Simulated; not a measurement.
A set of 12 reactions (ligand exchange), with CCSD(T)/CBS values in kJ/mol:

```json
{"reaction": "`O[BH][SbH2]` + H–F → `OBF` + `[SbH3]`", "ΔE": "-144.4"}
{"reaction": "`[O]=[W](=[O])([OH])[F]` + NH₃ → `[NH2][W](=[O])(=[O])[F]` + H₂O", "ΔE": "15.9"}
{"reaction": "`[SiH3][O][Mg][SH]` + `[NH2][Zn][OH]` → `[NH2][Zn][O][SiH3]` + `[OH][Mg][SH]`", "ΔE": "13.7"}
{"reaction": "`[CH3][GaH][Se]C` + `N=C=O` → `[CH3][GaH][N]=C=O` + `C[SeH]`", "ΔE": "17.9"}
{"reaction": "`NBF` + `O[SiH2]O` → `O[SiH2]OBF` + NH₃", "ΔE": "-13.5"}
{"reaction": "`BO[SiH]([SiH3])Cl` + `SBS` → `BSBS` + `O[SiH]([SiH3])Cl`", "ΔE": "54.1"}
{"reaction": "`O[SiH](F)[SiH2]S` + CH₃OH → `CO[SiH2][SiH](O)F` + H₂S", "ΔE": "-21.2"}
{"reaction": "`O[SiH2]/C=C/[SiH3]` + `[NH2][Sn][OH]` → `[NH2][Sn][O][SiH3]` + `C=C[SiH2]O`", "ΔE": "-111.4"}
{"reaction": "`[SiH3]OB(O[SiH3])O[SiH3]` + `N[SiH2][SeH]` → `N[SiH2][Se][SiH3]` + `OB(O[SiH3])O[SiH3]`", "ΔE": "34.8"}
{"reaction": "`[CH3][Al]([CH3])[CH2]O` + `CC(C)S` → `CC(C)[S][Al]([CH3])[CH3]` + CH₃OH", "ΔE": "-145.6"}
{"reaction": "`C[CH2][AlH][CH2]N` + H₂Te → `C[CH2][AlH][TeH]` + CH₃NH₂", "ΔE": "-153.7"}
{"reaction": "`F[SiH2][SiH](F)S` + CH₃OH → `CO[SiH](F)S` + `F[SiH3]`", "ΔE": "-126.1"}
```

Isolated molecules relaxed with PBE0-D4/def2-TZVP; ΔE leaves out vibrations. CBS: MP2 limit from def2 TZ/QZ plus the TZ coupled-cluster correction, frozen cores. This one scheme is used for every species. Functionals use def2-TZVPP. B3LYP here is the variant with VWN-RPA as its local correlation; programs differ in this. def2 core potentials past Kr. For Ga, Mg, Sb, Se, Sn, Te, W outer-core shells are correlated without core-valence functions, which leaves a few kJ/mol of doubt a bond. Scalar relativity is left out up to krypton. Each species was taken in one conformer, which may not be the lowest.

(1) Give the mean, mean absolute and largest difference (level minus CCSD(T)/CBS, kJ/mol) for: PBE-D4, r2SCAN-D4, B3LYP-D4, ωB97X-V, B2PLYP, r2SCAN, HF/def2-TZVPP, MP2/def2-TZVPP, CCSD/def2-TZVPP, CCSD(T)/def2-TZVPP, HF/def2-QZVPP, MP2/def2-QZVPP, SCS-MP2/def2-QZVPP, MP2/CBS(def2). (Best estimate.)

The largest T1 diagnostic in the set is 0.023, for `[O]=[W](=[O])([OH])[F]` (customary mark 0.02).

CCSD(T)/CBS is a level of theory with its own doubt, and the functionals carry their triple-zeta basis error, so these figures describe this set and don't rank the functionals.

Answers

(1) Computed: 
```json
{"level": "PBE-D4", "mean": "6.4", "mean absolute": "9.9", "largest": "28.2"}
{"level": "r2SCAN-D4", "mean": "1.4", "mean absolute": "4.4", "largest": "-13.7"}
{"level": "B3LYP-D4", "mean": "1.1", "mean absolute": "4.4", "largest": "-14.8"}
{"level": "ωB97X-V", "mean": "0.8", "mean absolute": "5.0", "largest": "-13.5"}
{"level": "B2PLYP", "mean": "-0.4", "mean absolute": "5.4", "largest": "-16.5"}
{"level": "r2SCAN", "mean": "1.4", "mean absolute": "4.6", "largest": "-14.7"}
{"level": "HF/def2-TZVPP", "mean": "-8.0", "mean absolute": "16.1", "largest": "-38.5"}
{"level": "MP2/def2-TZVPP", "mean": "-2.3", "mean absolute": "2.9", "largest": "-10.5"}
{"level": "CCSD/def2-TZVPP", "mean": "-1.4", "mean absolute": "5.5", "largest": "-12.5"}
{"level": "CCSD(T)/def2-TZVPP", "mean": "-0.5", "mean absolute": "3.2", "largest": "-8.3"}
{"level": "HF/def2-QZVPP", "mean": "-8.2", "mean absolute": "16.7", "largest": "-38.5"}
{"level": "MP2/def2-QZVPP", "mean": "-2.0", "mean absolute": "2.7", "largest": "-9.2"}
{"level": "SCS-MP2/def2-QZVPP", "mean": "-2.4", "mean absolute": "4.4", "largest": "-11.1"}
{"level": "MP2/CBS(def2)", "mean": "-1.8", "mean absolute": "3.6", "largest": "-8.5"}
```

Wall times of runs on species here (2 to 20 atoms): PBE-D4/def2-TZVPP single point (45 runs), 0.2 to 7.5 s each on 2 to 4 threads, plus one NVIDIA H100 GPU for 4 of the runs; B3LYP-D4/def2-TZVPP single point (45 runs), 0.25 to 8.5 s each on 2 to 4 threads, plus one NVIDIA H100 GPU for 4 of the runs; wB97X-V/def2-TZVPP single point (45 runs), 0.4 to 16 s each on 2 to 4 threads, plus one NVIDIA H100 GPU for 4 of the runs; CCSD(T)/def2-QZVPP single point (11 runs), 0.75 s to 2.8 min each on 2 threads; PBE0-D4/def2-TZVP relaxation (45 runs), 0.6 s to 2.7 min each on 2 to 4 threads, plus one NVIDIA H100 GPU for 4 of the runs; PBE0-D4/def2-TZVP vibrational analysis (38 runs), 0.8 s to 4.6 min each on 2 to 4 threads, plus one NVIDIA H100 GPU for one of the runs. They ran on various AMD EPYC, Arm Neoverse and Intel Xeon processors (where recorded). Some hosts and some GPUs were shared, so the times are rough. The program was a development build.
